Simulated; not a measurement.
Fm66+, 34 electrons, occupied as [Ar] 3d10 4s2 4p4. All-electron calculation, scalar-relativistic Kohn-Sham, PBEsol, spin-polarised, spherical densities, finite nucleus; open shells are filled with parallel spins first (spin-orbit coupling, left out, can overturn this in heavy ions); Fermi nuclear charge, rms radius 5.89 fm (estimated from 0.836 A^(1/3) + 0.57 fm). Program: a radial shooting solver on a logarithmic mesh with Libxc functionals.

Unscreened Slater integrals over Kohn-Sham orbitals (cm^-1). They are taken over the spin-up orbitals.

integral,value
"F0(4p,4p)",731300
"F2(4p,4p)",377080
"F0(4p,4s)",750230
"G1(4p,4s)",496820
"F0(4p,3d)",922240
"F2(4p,3d)",275040
"G1(4p,3d)",88715
"G3(4p,3d)",90787
"F0(4s,4s)",771910
"F0(4s,3d)",959090
"G2(4s,3d)",98077
"F0(3d,3d)",1635600
"F2(3d,3d)",839880
"F4(3d,3d)",541970

Derived for the open shells (J is the average intra-shell exchange parameter used in DFT+U). 4p: J = F2/5 = 75420 cm^-1.

Timing: the run behind this needed 0.18 s on one thread (processor not recorded).
